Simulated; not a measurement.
Species: Cm IV. Configuration: [Rn] 5f(up 5, down 2) (spins set by hand, not the high-spin state). Calculated with a radial shooting solver on a logarithmic mesh with Libxc functionals: scalar-relativistic Kohn-Sham, BLYP, spin-polarised, spherical densities, point nucleus. Some entries of the table are withheld. Estimate them.

orbital,occ.,eigenvalue (hartree),<r^2> (bohr^2)
1s down,1,-4741.408,0.0002308
1s up,1,-4741.408,0.0002308
2s up,1,-902.0557,0.003430
2s down,1,-902.0553,0.003430
2p up,3,-736.8522,0.003148
2p down,3,-736.8518,0.003148
3s up,1,-231.6105,0.02199
3s down,1,-231.5973,0.02199
3p up,3,-186.2634,0.02404
3p down,3,-186.2495,0.02404
3d up,5,-149.7259,0.02010
3d down,5,-149.7149,0.02009
4s up,1,-61.22328,0.1006
4s down,1,-61.21461,0.1006
4p up,3,-46.45161,0.1190
4p down,3,-46.44442,0.1190
4d up,5,-32.55944,0.1291
4d down,5,-32.55147,0.1291
4f up,7,-18.15981,0.1250
4f down,7,-18.14707,0.1250
5s up,1,-14.65017,0.4198
5s down,1,-14.60816,0.4189
5p up,3,-9.99157,0.5384
5p down,3,-9.93707,0.5370
5d up,5,(1),0.7355
5d down,5,(2),0.7340
6s up,1,-2.96365,1.992
6s down,1,-2.90470,2.011
6p up,3,-1.83730,(3)
6p down,3,-1.79428,(4)
5f up,5,(5),1.726
5f down,2,(6),1.784

Answer. 
(1) 5d up eigenvalue (hartree): -5.34985
(2) 5d down eigenvalue (hartree): -5.28506
(3) 6p up <r^2> (bohr^2): 3.046
(4) 6p down <r^2> (bohr^2): 3.100
(5) 5f up eigenvalue (hartree): -1.14865
(6) 5f down eigenvalue (hartree): -1.08549

Cost: the run behind this took 0.35 s of wall time on one thread (processor not recorded).
